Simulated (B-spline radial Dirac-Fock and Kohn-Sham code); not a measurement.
## Electron momentum distribution of Am⁹¹⁺: Compton profiles

System: Am⁹¹⁺, [He] 2s2.

The computed values come from a B-spline atomic structure program: the impulse approximation on Dirac-Fock densities. pz is in atomic units of momentum; subshell profiles are per electron, for a selection of subshells; open shells are spread over both j values by their weights.

```
 pz   J total  J 1s1/2   J 2s1/2
  0   0.06251  0.00701    0.0242
1.2   0.06233  0.00701    0.0242
1.4   0.06227  0.00701    0.0241
1.6   0.06219  0.00701    0.0241
1.8   0.06211  0.00701    0.0240
  2   0.06202  0.00701    0.0240
2.5   0.06174  0.00700    0.0239
  3   0.06141  0.00700    0.0237
  4   0.06057  0.00699    0.0233
  5   0.05952  0.00697    0.0228
  7   0.05683  0.00693    0.0215
 10   0.05164  0.00685    0.0190
 15   0.04145  0.00664    0.0141
 20   0.03158  0.00637   0.00941
 30   0.01796  0.00569   0.00329
 40   0.01201  0.00490   0.00111
 60  0.007988  0.00337  0.000625
100  0.003592  0.00141  0.000383
```

J(0) = 0.06251. The 2s1/2 subshell gives the largest part, 78 %.

Mean momentum ⟨p⟩ by subshell (a.u.): 1s1/2 119, 2s1/2 44.1.
